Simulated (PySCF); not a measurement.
Isomers of C6H12OSi, mass 128.066 u with the commonest isotopes. Method used: PBE0/pcSseg-1 in PySCF (dipole) on a GFN2-xTB geometry, gas phase. One conformer each, none proved a minimum here; rigid rotors.

Question: Order these by rotational constant C, largest first.
A. `[CH2:1]=[CH:2][C@@H:3]1[C@@H:4]([SiH3:5])[C@@H:6]1[O:7][CH3:8]` with C1–C2–C3–C4 -139°, C4–C6–O7–C8 84°
B. `[CH2:1]1[CH2:2][CH:3]1[O:4][CH:5]1[CH2:6][SiH2:7][CH2:8]1` with C2–C3–O4–C5 -92°, C3–O4–C5–C6 -168°, C1–C2–C3–O4 -106°, O4–C5–C6–Si7 -137°, C5–C6–Si7–C8 12°, C6–Si7–C8–C5 -11°
C. `[CH2:1]=[CH:2][SiH:3]1[CH2:4][CH2:5][O:6][CH2:7][CH2:8]1` with C1–C2–Si3–C4 57°, C2–Si3–C4–C5 -163°, Si3–C4–C5–O6 57°, C4–C5–O6–C7 -73°, C5–O6–C7–C8 72°
D. `[SiH3:1][CH2:2][C@H:3]1[CH2:4][CH:5]=[CH:6][CH2:7][O:8]1` with Si1–C2–C3–C4 -155°, C2–C3–C4–C5 167°, C3–C4–C5–C6 -18°, C5–C6–C7–O8 -13°, C6–C7–O8–C3 46°
E. `[CH3:1][CH2:2][O:3][SiH:4]1[CH2:5][CH:6]=[CH:7][CH2:8]1` with C1–C2–O3–Si4 176°, C2–O3–Si4–C5 180°

Answer: C (990.9 MHz), D (895.1 MHz), E (835.8 MHz), A (789.6 MHz), B (773.5 MHz).

Question: Order these by rotational constant B, smallest first.
A. `[CH2:1]=[CH:2][SiH:3]1[CH2:4][CH2:5][O:6][CH2:7][CH2:8]1` with C1–C2–Si3–C4 57°, C2–Si3–C4–C5 -163°, Si3–C4–C5–O6 57°, C4–C5–O6–C7 -73°, C5–O6–C7–C8 72°
B. `[SiH3:1][CH2:2][C@H:3]1[CH2:4][CH:5]=[CH:6][CH2:7][O:8]1` with Si1–C2–C3–C4 -155°, C2–C3–C4–C5 167°, C3–C4–C5–C6 -18°, C5–C6–C7–O8 -13°, C6–C7–O8–C3 46°
C. `[CH3:1][CH2:2][O:3][C@H:4]1[CH:5]=[CH:6][CH2:7][SiH2:8]1` with C1–C2–O3–C4 175°, C2–O3–C4–C5 167°
D. `[CH3:1][CH2:2][O:3][SiH:4]1[CH2:5][CH:6]=[CH:7][CH2:8]1` with C1–C2–O3–Si4 176°, C2–O3–Si4–C5 180°
E. `[CH2:1]1[CH2:2][CH:3]1[O:4][CH:5]1[CH2:6][SiH2:7][CH2:8]1` with C2–C3–O4–C5 -92°, C3–O4–C5–C6 -168°, C1–C2–C3–O4 -106°, O4–C5–C6–Si7 -137°, C5–C6–Si7–C8 12°, C6–Si7–C8–C5 -11°
F. `[CH2:1]=[CH:2][C@@H:3]1[C@@H:4]([SiH3:5])[C@@H:6]1[O:7][CH3:8]` with C1–C2–C3–C4 -139°, C4–C6–O7–C8 84°

Answer: E (847.9 MHz), D (899.9 MHz), C (996.5 MHz), B (1106 MHz), A (1133 MHz), F (1365 MHz).

Question: Order these by dipole moment, largest first.
A. `[CH3:1][CH2:2][O:3][C@H:4]1[CH:5]=[CH:6][CH2:7][SiH2:8]1` with C1–C2–O3–C4 175°, C2–O3–C4–C5 167°
B. `[SiH3:1][CH2:2][C@H:3]1[CH:4]=[CH:5][O:6][CH2:7][CH2:8]1` with Si1–C2–C3–C4 179°, C2–C3–C4–C5 138°, C4–C5–O6–C7 10°, C5–O6–C7–C8 -42°, O6–C7–C8–C3 62°
C. `[SiH3:1][CH2:2][C@H:3]1[CH2:4][CH:5]=[CH:6][CH2:7][O:8]1` with Si1–C2–C3–C4 -155°, C2–C3–C4–C5 167°, C3–C4–C5–C6 -18°, C5–C6–C7–O8 -13°, C6–C7–O8–C3 46°
D. `[CH3:1][CH2:2][O:3][SiH:4]1[CH2:5][CH:6]=[CH:7][CH2:8]1` with C1–C2–O3–Si4 176°, C2–O3–Si4–C5 180°

Answer: C (2.06 D), D (1.24 D), A (1.03 D), B (0.65 D).

```tsv
SMILES	point group	Ia (u·Å²)	Ib (u·Å²)	Ic (u·Å²)	κ	μa (D)	μb (D)	μc (D)
CCO[SiH]1CC=CC1	C1	126.35	561.57	604.65	-0.96	0.92	0.78	0.25
CCO[C@H]1C=CC[SiH2]1	C1	141.03	507.16	596.88	-0.89	0.33	0.67	0.70
C1CC1OC1C[SiH2]C1	C1	100.62	596.06	653.34	-0.97	0.00	0.69	0.80
[SiH3]C[C@H]1C=COCC1	C1	121.04	557.94	647.54	-0.93	0.56	0.12	0.31
C=C[C@@H]1[C@@H]([SiH3])[C@@H]1OC	C1	313.78	370.27	640.06	0.40	1.18	0.60	0.08
C=C[SiH]1CCOCC1	Cs	163.67	446.12	510.02	-0.86	1.01	0.00	0.54
[SiH3]C[C@H]1CC=CCO1	C1	133.38	456.98	564.63	-0.85	1.87	0.61	0.60
```

Timing: 7 timed runs behind this (PBE0/pcSseg-1 NMR shielding; inputs of 20 atoms) needed 35 s to 1.9 min of wall time each (median 49 s), on one thread of various Arm Neoverse and Intel Xeon processors (where recorded). Some hosts were shared with other jobs, which can slow a run.
